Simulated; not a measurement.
A set of 12 reactions (atomization), with CCSD(T)/CBS values in kJ/mol:

```
                                                        reaction      ΔE
                                  `[I][Al]([I])[I]` → Al• + 3 I•   965.9
                          `COB(C)N` → B• + 2 C• + 8 H• + N• + O•  5155.0
               `F[SiH]1[CH2][GaH]1` → C• + F• + Ga• + 4 H• + Si•  2579.5
                                 `CBC=S` → B• + 2 C• + 5 H• + S•  3365.7
                       `[F][Ga]([F])[SH]` → 2 F• + Ga• + H• + S•  1624.2
                 `[OH][Sn]([F])[Br]`• → Br• + F• + H• + O• + Sn•  1509.9
                             `FC(F)(Br)I` → Br• + C• + 2 F• + I•  1483.3
                        `[OH][SnH2][Cl]` → Cl• + 3 H• + O• + Sn•  1694.5
`[SiH2]1[SiH2][GeH2][GeH2][SiH2][GeH2]1` → 3 Ge• + 12 H• + 3 Si•  5097.9
                 `OC(F)[SiH2]S` → C• + F• + 5 H• + O• + S• + Si•  3427.6
                             `CN(C)C#CO` → 4 C• + 7 H• + N• + O•  5189.8
                                `CO[SiH]` → C• + 4 H• + O• + Si•  2461.7
```

Gas-phase electronic energies from the program, PBE0-D4/def2-TZVP geometries. CCSD(T)/CBS adds triple-zeta CCSD(T) − MP2 to the extrapolated MP2 energy (def2 sets, frozen cores). This one scheme is used for every species, atoms too. DFT in def2-TZVPP. B3LYP here is the variant with VWN-RPA as its local correlation; programs differ in this. Open shells (•) are unrestricted, without spin–orbit coupling. Spin–orbit coupling would lower the free atoms: a little for Al, B, C, Cl, F, O, S, Si; clearly for Br, Ga, Ge; strongly for I, Sn. Elements past krypton have def2 core potentials. For Br, Ga, Ge, I, Sn outer-core shells are correlated without core-valence functions, so the limit isn't a true one: a few kJ/mol of doubt a bond, and 10 to 20 or more in all where bonds break to atoms. Scalar relativity is left out up to krypton. One conformer a species, not always the lowest.

Task: Give the mean, mean absolute and largest difference (level minus CCSD(T)/CBS, kJ/mol) for: r2SCAN-D4, PBE0-D4, B3LYP-D4, ωB97X-V, ωB97M-V, B2PLYP, PBE, SCS-MP2/def2-TZVPP, CCSD/def2-TZVPP, HF/def2-QZVPP, MP2/def2-QZVPP, HF/CBS(def2), MP2/CBS(def2), CCSD/CBS(def2). (Estimate.)

Result: the program gave:
| level | mean | mean absolute | largest |
| --- | --- | --- | --- |
| r2SCAN-D4 | 4.7 | 15.6 | 44.8 |
| PBE0-D4 | -12.7 | 37.3 | -77.0 |
| B3LYP-D4 | -23.0 | 36.7 | -69.9 |
| ωB97X-V | 2.0 | 15.7 | -40.5 |
| ωB97M-V | -9.8 | 29.7 | -69.9 |
| B2PLYP | -51.0 | 51.0 | -144.1 |
| PBE | 27.7 | 65.1 | 181.0 |
| SCS-MP2/def2-TZVPP | -55.2 | 55.2 | -140.9 |
| CCSD/def2-TZVPP | -135.1 | 135.1 | -237.7 |
| HF/def2-QZVPP | -842.5 | 842.5 | -1568.7 |
| MP2/def2-QZVPP | 19.6 | 41.5 | -119.6 |
| HF/CBS(def2) | -841.8 | 841.8 | -1567.7 |
| MP2/CBS(def2) | 53.8 | 66.1 | 121.2 |
| CCSD/CBS(def2) | -51.2 | 51.2 | -94.2 |

The largest T1 diagnostic in the set is 0.019, for `CBC=S` (customary mark 0.02).

CCSD(T)/CBS is a level of theory with its own doubt, and the functionals carry their triple-zeta basis error, so these figures describe this set and don't rank the functionals.

Wall times of runs on species here (4 to 18 atoms): PBE0-D4/def2-TZVPP single point (12 runs), 1.4 to 12 s each on 2 to 6 threads, plus one NVIDIA H100 GPU for one of the runs; r2SCAN-D4/def2-TZVPP single point (12 runs), 2 to 18 s each on 2 to 6 threads, plus one NVIDIA H100 GPU for one of the runs; wB97X-V/def2-TZVPP single point (12 runs), 2.3 to 23 s each on 2 to 6 threads, plus one NVIDIA H100 GPU for one of the runs; wB97M-V/def2-TZVPP single point (12 runs), 3.5 to 28 s each on 2 to 6 threads, plus one NVIDIA H100 GPU for one of the runs; PBE0-D4/def2-TZVP relaxation (12 runs), 11 s to 2 min each on 2 to 6 threads, plus one NVIDIA H100 GPU for 2 of the runs; PBE0-D4/def2-TZVP vibrational analysis (7 runs), 28 s to 2.9 min each on 2 to 4 threads. They ran on various AMD EPYC, Arm Neoverse and Intel Xeon processors (where recorded). Some hosts and some GPUs were shared, so the times are rough. The program was a development build.
